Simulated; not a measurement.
Reactions of C₂H₅ClO₂Si, SMILES `O=CC[SiH](O)Cl`.

Computed with an electronic-structure code on PBE0-D4/def2-TZVP structures; ΔE is electronic, products minus reactants. CCSD(T)/CBS is the MP2 limit (def2-TZVPP, def2-QZVPP) plus CCSD(T) − MP2 in def2-TZVPP, frozen cores. This one scheme is used for every species, atoms too. Functionals use def2-TZVPP. B3LYP here is the variant with VWN-RPA as its local correlation; programs differ in this. No spin–orbit coupling; open shells (•) take unrestricted orbitals. Spin–orbit coupling would lower the free atoms: a little for C, Cl, O, Si. For Br, Ge outer-core shells are correlated without core-valence functions, so the limit isn't a true one: a few kJ/mol of doubt a bond, and 10 to 20 or more in all where bonds break to atoms. Scalar relativity is left out up to krypton. Each species was taken in one conformer, which may not be the lowest.

```
                                                               reaction  B3LYP-D4 (kJ/mol)  ωB97X-V (kJ/mol)  PBE-D4 (kJ/mol)  CCSD(T)/CBS(def2) (kJ/mol)
                            `O=CC[SiH](O)Cl` + H₂ → `O=CC[SiH2]O` + HCl                 87                86               87                          88
                       `O=CC[SiH](O)Cl` + HBr → `O[SiH](Cl)Br` + `CC=O`                -90               -90              -89                         -92
                 `O=CC[SiH](O)Cl` → `[CH2]` (triplet) + `O=C[SiH](O)Cl`                484               503              498                         491
`O=CC[SiH](O)Cl` + `N[SiH](O)Cl` → `O[Si@@H](Cl)N[Si@@H](O)Cl` + `CC=O`                -75               -72              -65                         -73
                    `O=CC[SiH](O)Cl` + `NBN` → `NBNC=O` + `C[SiH](O)Cl`                -45               -43              -46                         -38
                                 `O=CC[SiH](O)Cl` → `O=CCO` + `[SiH]Cl`                377               393              370                         391
                                 `O=CC[SiH](O)Cl` → `O=CCCl` + `O[SiH]`                368               383              367                         377
       `O=CC[SiH](O)Cl` + `[OH][GeH3]` → `O[SiH](Cl)[O][GeH3]` + `CC=O`               -131              -129             -115                        -130
                      `O=CC[SiH](O)Cl` → 2 C• + Cl• + 5 H• + 2 O• + Si•               4359              4391             4479                        4385
      `O=CC[SiH](O)Cl` + `O[SiH2]F` → `O[Si@H](Cl)C[Si@@H](O)F` + `C=O`                -32               -32              -29                         -34
```

Largest T1 diagnostic: 0.016, for `O[SiH]`.

Wall times of runs on species here (2 to 13 atoms): PBE-D4/def2-TZVPP single point (23 runs), 0.1 to 5.5 s each on 2 to 4 threads, plus one NVIDIA H100 GPU for 2 of the runs; wB97X-V/def2-TZVPP single point (23 runs), 0.15 to 17 s each on 2 to 4 threads, plus one NVIDIA H100 GPU for 2 of the runs; PBE0-D4/def2-TZVP relaxation (23 runs), 0.15 s to 3.8 min each on 2 to 4 threads, plus one NVIDIA H100 GPU for 2 of the runs; PBE0-D4/def2-TZVP vibrational analysis (18 runs), 0.15 s to 4.6 min each on 2 to 4 threads. They ran on various AMD EPYC, Arm Neoverse and Intel Xeon processors (where recorded). Some hosts and some GPUs were shared with other jobs. The program was a development build.
